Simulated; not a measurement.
Reactions of H3SbTe (`[SbH2][TeH]`).

Isolated molecules relaxed with PBE0-D4/def2-TZVP; ΔE leaves out vibrations. CCSD(T)/CBS is the MP2 limit (def2-TZVPP, def2-QZVPP) plus CCSD(T) − MP2 in def2-TZVPP, frozen cores. This one scheme is used for every species, atoms too. Functionals use def2-TZVPP. Open shells (•) are unrestricted, without spin–orbit coupling. Spin–orbit coupling would lower the free atoms: strongly for Te. def2 core potentials past Kr. Bonds to Ge, I, Sb, Te are less sure, by a few kJ/mol each and by 10 to 20 or more in all where they break to atoms, as the def2 sets lack core-valence functions. Scalar relativity is left out up to krypton. Each species was taken in one conformer, which may not be the lowest.

```json
{"reaction": "`[SbH2][TeH]` + `BC` → `CB[TeH]` + `[SbH3]`", "CCSD(T)/CBS(def2) (eV)": "?"}
{"reaction": "`[SbH2][TeH]` + `FC1CO1` → `FC1([TeH])CO1` + `[SbH3]`", "CCSD(T)/CBS(def2) (eV)": "?"}
{"reaction": "`[SbH2][TeH]` + `C=C=O` → `O=C=C[TeH]` + `[SbH3]`", "CCSD(T)/CBS(def2) (eV)": "1.08"}
{"reaction": "`[SbH2][TeH]` + `C=C=N` → `C=C=[N][SbH2]` + H₂Te", "CCSD(T)/CBS(def2) (eV)": "?"}
{"reaction": "`[SbH2][TeH]` + H₂O → `[OH][SbH2]` + H₂Te", "CCSD(T)/CBS(def2) (eV)": "0.96"}
{"reaction": "`[SbH2][TeH]` + `C[O][GeH3]` → `[GeH3][O]C[TeH]` + `[SbH3]`", "CCSD(T)/CBS(def2) (eV)": "1.20"}
{"reaction": "`[SbH2][TeH]` + PH₃ → `P[TeH]` + `[SbH3]`", "CCSD(T)/CBS(def2) (eV)": "0.53"}
{"reaction": "`[SbH2][TeH]` + HI → `[SbH2][I]` + H₂Te", "CCSD(T)/CBS(def2) (eV)": "-0.10"}
{"reaction": "`[SbH2][TeH]` → 3 H• + Sb• + Te•", "CCSD(T)/CBS(def2) (eV)": "10.86"}
{"reaction": "`[SbH2][TeH]` + `CCC` → `C[CH](C)[SbH2]` + H₂Te", "CCSD(T)/CBS(def2) (eV)": "1.12"}
```

Q: Fill in the missing values. (An estimate is asked.)

A: Computed: `[SbH2][TeH]` + `BC` → `CB[TeH]` + `[SbH3]`: 0.00 eV; `[SbH2][TeH]` + `FC1CO1` → `FC1([TeH])CO1` + `[SbH3]`: +1.34 eV; `[SbH2][TeH]` + `C=C=N` → `C=C=[N][SbH2]` + H₂Te: +0.80 eV.

Largest T1 diagnostic: 0.016, for `C=C=O`.

Wall-clock times of runs on species here (2 to 13 atoms): PBE0-D4/def2-TZVPP single point (21 runs), 0.2 to 3.1 s each; PBE0-D4/def2-TZVP relaxation (21 runs), 0.8 to 78 s each; MP2/def2-QZVPP single point (13 runs), 4.6 to 23 s each; PBE0-D4/def2-TZVP vibrational analysis (20 runs), 0.8 s to 2 min each. They ran on 2 to 4 threads of various Arm Neoverse and Intel Xeon processors (where recorded). Some hosts were shared, and the program was a development build.
